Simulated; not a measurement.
`B[SiH2]Cl` + `BNC` → `BN(C)[SiH2]Cl` + BH₃  (cleavage of the Si–B bond)

Computed with an electronic-structure code on PBE0-D4/def2-TZVP structures; ΔE is electronic, products minus reactants. CBS: MP2 limit from def2 TZ/QZ plus the TZ coupled-cluster correction, frozen cores. This one scheme is used for every species. DFT in def2-TZVPP. B3LYP here is the variant with VWN-RPA as its local correlation; programs differ in this. HSE06 is defined as in plane-wave codes. One conformer a species, not always the lowest.

```csv
level,ΔE (kcal/mol),difference from CCSD(T)/CBS
LDA (SPW92),-11.0,5.1
PBE-D4,-11.0,5.1
revPBE-D4,-12.4,3.7
BLYP-D4,-14.4,1.7
r2SCAN-D4,-13.8,2.3
B97M-V,-13.1,3.0
PBE0-D4,-12.6,3.5
r2SCANh-D4,-14.2,1.9
r2SCAN0-D4,-14.6,1.5
HSE06-D4,-12.5,3.6
BHLYP-D4,-16.8,-0.7
CAM-B3LYP-D4,-15.6,0.5
ωB97M-V,-16.1,0.0
B2PLYP,-15.2,0.9
PBE-QIDH,-15.1,1.0
PBE,-9.4,6.7
revPBE,-8.4,7.7
BLYP,-11.0,5.1
r2SCAN,-13.3,2.8
PBE0,-11.1,5.0
B3LYP,-12.5,3.6
r2SCANh,-13.6,2.5
r2SCAN0,-14.1,2.0
HSE06,-11.1,5.0
BHLYP,-14.8,1.3
CAM-B3LYP,-14.0,2.1
LC-ωPBE,-12.5,3.6
RPA@PBE/def2-TZVPP,-16.4,-0.3
HF/def2-SVP,-14.8,1.3
MP2/def2-SVP,-16.5,-0.4
CCSD/def2-SVP,-13.9,2.2
CCSD(T)/def2-SVP,-14.1,2.0
MP2/def2-TZVPP,-18.9,-2.8
SCS-MP2/def2-TZVPP,-18.3,-2.2
CCSD(T)/def2-TZVPP,-16.2,-0.1
HF/def2-QZVPP,-16.6,-0.5
MP2/def2-QZVPP,-18.9,-2.8
SCS-MP2/def2-QZVPP,-18.3,-2.2
HF/CBS(def2),-16.6,-0.5
CCSD/CBS(def2),-15.8,0.3
CCSD(T)/CBS,-16.1,0
```

What do rigid-rotor, harmonic-oscillator terms from PBE0-D4/def2-TZVP frequencies (298.15 K, 1 bar) make of the CCSD(T)/CBS value? (Best estimate.)

The program gave: ΔZPE = -1.7 kcal/mol, ΔH = -17.4 kcal/mol, ΔS = -30 J/(mol·K), ΔG = -15.3 kcal/mol.

Largest T1 diagnostic among the species: 0.012.

At CCSD(T), def2-SVP lies +2.0 kcal/mol from the extrapolated value and def2-TZVPP −0.1 kcal/mol. Leaving LDA and LC-ωPBE aside and taking each functional with its dispersion term where it has one, the values spread over 5.8 kcal/mol, from BHLYP-D4 to PBE-D4. LDA lies −1.6 kcal/mol from PBE without D4.

CCSD(T)/CBS has its own doubt, a few kJ/mol and more with outer-core shells, so smaller differences from it don't rank the levels.

Wall times of runs on species here (4 to 12 atoms): HSE06-D4/def2-TZVPP single point, 0.45 s on 2 threads; PBE-D4/def2-TZVPP single point (4 runs), 0.65 to 3.1 s each on 2 to 4 threads; LC-wPBE/def2-TZVPP single point (3 runs), 0.85 to 3.2 s each on 2 to 4 threads; r2SCAN0-D4/def2-TZVPP single point (4 runs), 0.7 to 5.5 s each on 2 to 4 threads; wB97M-V/def2-TZVPP single point (4 runs), 1.5 to 12 s each on 2 to 4 threads; PBE0-D4/def2-TZVP vibrational analysis (4 runs), 3.5 s to 3.1 min each on 2 to 4 threads. They ran on Arm Neoverse V2 or Intel Xeon Platinum 8259CL (where recorded). Some hosts were shared with other jobs. The program was a development build.
